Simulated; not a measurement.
Results of a calculation; reference values are marked as such.
Level of theory: scalar-relativistic Kohn-Sham, r2SCAN, spin-unpolarised, spherical densities, finite nucleus; meta-GGA in the generalised Kohn-Sham scheme; Fermi nuclear charge, rms radius of each element as measured or else 0.836 A^(1/3) + 0.57 fm (a radial shooting solver on a logarithmic mesh with Libxc functionals). Each species is in its NIST ground configuration. Rank Fr2+, U2+, Bi2+, Po2+, Ac2+, Pb2+, Rn2+, At2+, Pa2+, Ra2+, Th2+, Tl2+ by Delta-SCF ionisation energy (eV), largest first.

Answer. Ra2+ 34.209, Pb2+ 32.408, Fr2+ 32.092, Rn2+ 29.946, Tl2+ 29.754, At2+ 27.751, Po2+ 25.474, Bi2+ 23.046, U2+ 18.910, Pa2+ 17.385, Th2+ 17.004, Ac2+ 16.760.

Timing: 24 timed runs behind this took 0.13 to 0.24 s of wall time each (median 0.2 s), on one thread (processor not recorded).
